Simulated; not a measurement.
Results of a calculation; reference values are marked as such.
The hassium ion Hs+ inside a hard spherical wall (all orbitals vanish at R), configuration held at [Rn] 5f14 6d5 7s2 and not refilled when levels cross. Level of theory: scalar-relativistic Kohn-Sham, PBE, spin-unpolarised, spherical densities, point nucleus (a radial shooting solver on a logarithmic mesh with Libxc functionals). Eigenvalues in eV, with the zero of energy where the potential of the charges vanishes at infinity; a dash marks a level that is unbound or too diffuse for the functional's potential to be trusted. A positive occupied level is held by the wall or, in an anion where self-interaction has pushed it up, behind a barrier. The pressure on the wall is -dE/dV.

R (bohr) = free: E (hartree) -42624.6173; kinetic (hartree) 55473.630; e(6p) -56.918; e(5f) -52.869; e(7s) -15.790; e(6d) -14.088; e(7p, empty) -7.175; e(7d, empty) -; pressure (GPa) 0
R (bohr) = 15: E (hartree) -42624.6173; kinetic (hartree) 55473.630; e(6p) -56.918; e(5f) -52.869; e(7s) -15.790; e(6d) -14.088; e(7p, empty) -7.175; e(7d, empty) -; pressure (GPa) < 0.0001
R (bohr) = 10: E (hartree) -42624.6173; kinetic (hartree) 55473.630; e(6p) -56.917; e(5f) -52.868; e(7s) -15.789; e(6d) -14.087; e(7p, empty) -7.162; e(7d, empty) -1.565; pressure (GPa) 0.000324
R (bohr) = 8: E (hartree) -42624.6170; kinetic (hartree) 55473.635; e(6p) -56.900; e(5f) -52.850; e(7s) -15.775; e(6d) -14.072; e(7p, empty) -7.040; e(7d, empty) -0.383; pressure (GPa) 0.0217
R (bohr) = 5: E (hartree) -42624.5504; kinetic (hartree) 55474.191; e(6p) -55.556; e(5f) -51.418; e(7s) -14.435; e(6d) -12.854; e(7p, empty) -3.536; e(7d, empty) 10.112; pressure (GPa) 10.7
R (bohr) = 2.5: E (hartree) -42618.4937; kinetic (hartree) 55502.746; e(6p) -31.009; e(5f) -23.650; e(7s) 36.415; e(6d) 18.018; e(7p, empty) 76.612; e(7d, empty) 128.44; pressure (GPa) 4930
R (bohr) = 2: E (hartree) -42604.9571; kinetic (hartree) 55559.467; e(6p) 0.063; e(5f) 6.596; e(7s) 117.50; e(6d) 61.636; e(7p, empty) 184.20; e(7d, empty) 260.05; pressure (GPa) 29100

Cost: 7 timed runs behind this needed 0.15 to 0.17 s of wall time each (median 0.16 s), on one thread (processor not recorded).
